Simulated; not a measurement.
A series at Ga: from `[OH][Ga]([OH])[OH]`, ligands are replaced one by one, each step taking up CH₃OH and setting free H₂O; n counts the steps. PBE0-D4/def2-TZVP geometries. Each molecule was computed in one conformer, which needn't be the lowest.

```csv
n,molecule,"HOMO energy, ωB97M-V/def2-TZVPP (eV)"
0,`[OH][Ga]([OH])[OH]`,-11.45
1,`C[O][Ga]([OH])[OH]`,-10.41
2,`C[O][Ga]([OH])[O]C`,-10.23
3,`C[O][Ga]([O]C)[O]C`,?
```

By hand: fit a straight line y = ȳ + b (n − n̄) to the 3 given rows and predict n = 3.

n̄ = 1.000, ȳ = -10.697; Σ(n − n̄)(y − ȳ) = 1.220, Σ(n − n̄)² = 2.000, so b = 0.610 eV a step. Prediction: -10.697 + (0.610) × (2.000) = -9.48 eV.

By hand: compare with the computed value, -10.22 eV, and give the steps along the whole series.

The line misses by -0.74 eV (computed minus predicted). Steps: 1.04, 0.18, 0.01 eV.

One step carries most of the change, so a line is a poor guide. The highest orbital can change its character along such a series. The miss is 60.2 % of the series' range.

Wall times of runs on species here: PBE0-D4/def2-TZVP vibrational analysis (2 runs), 92 s to 2.2 min each. They ran on 2 threads of AMD EPYC 7R13, plus one NVIDIA H100 GPU for one of the runs. Shared hosts and GPUs; development build.
